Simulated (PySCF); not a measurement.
C4H9KO, charge -1, doublet, at the geometry of the source list (a state made from the parent by changing its charge; the spin is typed, not shown lowest) (in this run its highest filled SCF level lies above zero, so its values depend strongly on the basis, on diffuse functions most of all); PySCF with HF/STO-3G.

Starting point, a job that works:

PySCF was given this input:
```python
from pyscf import gto, scf

mol = gto.Mole()
mol.atom = '''
    K     1.982600    2.243700    1.339600
    O     0.284400    0.964400    1.266900
    C    -0.020100    0.131500    0.244300
    C     1.081600   -0.928500    0.002300
    C    -1.333700   -0.625300    0.577400
    C    -0.242600    0.891200   -1.085800
    H     0.785000   -1.636700   -0.767300
    H     1.265900   -1.467500    0.928800
    H     2.009700   -0.435700   -0.308500
    H    -1.193400   -1.181600    1.499100
    H    -1.612300   -1.306300   -0.222400
    H    -2.126200    0.100300    0.732600
    H     0.688000    1.380500   -1.394400
    H    -1.004700    1.652800   -0.936900
    H    -0.564100    0.217100   -1.875700
'''
mol.basis = 'sto-3g'
mol.charge = -1
mol.spin = 1
mol.verbose = 4
mol.build()

mf = scf.UHF(mol)
mf.kernel()
mf.analyze()
```

It converges to -821.58948 Eh.

Edit:
```diff
-mf = scf.UHF(mol)
+mf = scf.RHF(mol)
 mf.kernel()
```

What happens when this is run?

A restricted method was typed for an open shell. The run ends without an error, but with the result of another method (restricted open-shell): -821.58891 Eh against -821.58948 Eh for the correct input (0.355 kcal/mol).

Edit:
```diff
 mol.charge = -1
-mol.spin = 1
+mol.spin = 3
 mol.build()
```

What does the program do after this edit?

The spin was typed as 3, another state of the same parity. The run ends without an error, but with the wrong result: -821.39300 Eh against -821.58948 Eh for the correct input (123.3 kcal/mol). Signs: electrons (alpha, beta) 32, 29 in place of 31, 30; <S^2> 3.76 in place of 0.75.

Edit:
```diff
 mol.atom = '''
-    K     1.982600    2.243700    1.339600
-    O     0.284400    0.964400    1.266900
-    C    -0.020100    0.131500    0.244300
-    C     1.081600   -0.928500    0.002300
-    C    -1.333700   -0.625300    0.577400
-    C    -0.242600    0.891200   -1.085800
-    H     0.785000   -1.636700   -0.767300
-    H     1.265900   -1.467500    0.928800
-    H     2.009700   -0.435700   -0.308500
-    H    -1.193400   -1.181600    1.499100
-    H    -1.612300   -1.306300   -0.222400
-    H    -2.126200    0.100300    0.732600
-    H     0.688000    1.380500   -1.394400
-    H    -1.004700    1.652800   -0.936900
-    H    -0.564100    0.217100   -1.875700
+K     1.98260000    2.24370000    1.33960000
+O     0.28440000    0.96440000    1.26690000
+C    -0.02010000    0.13150000    0.24430000
+C     1.08160000   -0.92850000    0.00230000
+C    -1.33370000   -0.62530000    0.57740000
+C    -0.24260000    0.89120000   -1.08580000
+H     0.78500000   -1.63670000   -0.76730000
+H     1.26590000   -1.46750000    0.92880000
+H     2.00970000   -0.43570000   -0.30850000
+H    -1.19340000   -1.18160000    1.49910000
+H    -1.61230000   -1.30630000   -0.22240000
+H    -2.12620000    0.10030000    0.73260000
+H     0.68800000    1.38050000   -1.39440000
+H    -1,00470000    1.65280000   -0.93690000
+H    -0.56410000    0.21710000   -1.87570000
 '''
```

What happens when this is run?

A coordinate of atom 14 has a decimal comma. The run ends without an error, but with the wrong result: -821.30517 Eh against -821.58948 Eh for the correct input (178.4 kcal/mol). Signs: nuclear repulsion 304.25 Eh in place of 316.48 Eh.

Edit:
```diff
 mol.atom = '''
-    K     1.982600    2.243700    1.339600
-    O     0.284400    0.964400    1.266900
-    C    -0.020100    0.131500    0.244300
-    C     1.081600   -0.928500    0.002300
-    C    -1.333700   -0.625300    0.577400
-    C    -0.242600    0.891200   -1.085800
-    H     0.785000   -1.636700   -0.767300
-    H     1.265900   -1.467500    0.928800
-    H     2.009700   -0.435700   -0.308500
-    H    -1.193400   -1.181600    1.499100
-    H    -1.612300   -1.306300   -0.222400
-    H    -2.126200    0.100300    0.732600
-    H     0.688000    1.380500   -1.394400
-    H    -1.004700    1.652800   -0.936900
-    H    -0.564100    0.217100   -1.875700
+K     1.98260000    2.24370000    1.33960000
+O     0.28440000    0.96440000    1.26690000
+C    -0.02010000    0.13150000    0.24430000
+C     1.08160000   -0.92850000    0.00230000
+C    -1.33370000   -0.62530000    0.57740000
+C    -0.24260000    0.89120000   -1.08580000
+H     1.26590000   -1.46750000    0.92880000
+H     2.00970000   -0.43570000   -0.30850000
+H    -1.19340000   -1.18160000    1.49910000
+H    -1.61230000   -1.30630000   -0.22240000
+H    -2.12620000    0.10030000    0.73260000
+H     0.68800000    1.38050000   -1.39440000
+H    -1.00470000    1.65280000   -0.93690000
+H    -0.56410000    0.21710000   -1.87570000
 '''
```

Predict the outcome of the edited job.

The line of atom 7 (H) was lost. The program stops before any SCF cycle: `RuntimeError: Electron number 60 and spin 1 are not consistent`.
